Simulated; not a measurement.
Neutral protactinium, 91 electrons, occupied as [Rn] 5f2 6d1 7s1.5 7p0.5 (fractional occupations, a model configuration). All-electron calculation, Dirac Kohn-Sham, BLYP, spin-unpolarised, spherical densities, point nucleus; open shells fill j = l - 1/2 first. Program: a radial shooting solver on a logarithmic mesh with Libxc functionals.

Spin-orbit splittings of the eigenvalues, e(l+1/2) - e(l-1/2), with zeta = 2 splitting/(2l+1) and mean radii in bohr:

2p: occ. 6; splitting (eV) 3629; zeta (eV) 2419; <r> j=l-1/2 0.04659; <r> j=l+1/2 0.05669
3p: occ. 6; splitting (eV) 833.6; zeta (eV) 555.7; <r> j=l-1/2 0.1406; <r> j=l+1/2 0.1588
3d: occ. 10; splitting (eV) 170.0; zeta (eV) 68.00; <r> j=l-1/2 0.1370; <r> j=l+1/2 0.1424
4p: occ. 6; splitting (eV) 216.1; zeta (eV) 144.1; <r> j=l-1/2 0.3242; <r> j=l+1/2 0.3606
4d: occ. 10; splitting (eV) 39.83; zeta (eV) 15.93; <r> j=l-1/2 0.3579; <r> j=l+1/2 0.3689
4f: occ. 14; splitting (eV) 10.27; zeta (eV) 2.933; <r> j=l-1/2 0.3597; <r> j=l+1/2 0.3652
5p: occ. 6; splitting (eV) 50.33; zeta (eV) 33.55; <r> j=l-1/2 0.7116; <r> j=l+1/2 0.7911
5d: occ. 10; splitting (eV) 7.408; zeta (eV) 2.963; <r> j=l-1/2 0.8919; <r> j=l+1/2 0.9205
5f: occ. 2; splitting (eV) 0.6892; zeta (eV) 0.1969; <r> j=l-1/2 1.601; <r> j=l+1/2 1.672
6p: occ. 6; splitting (eV) 8.149; zeta (eV) 5.433; <r> j=l-1/2 1.699; <r> j=l+1/2 1.940
6d: occ. 1; splitting (eV) 0.4644; zeta (eV) 0.1858; <r> j=l-1/2 3.208; <r> j=l+1/2 3.423
7p: occ. 0.5; splitting (eV) 0.5468; zeta (eV) 0.3645; <r> j=l-1/2 5.518; <r> j=l+1/2 6.524

The calculation behind this took 0.19 s (wall time) on one thread (processor not recorded).
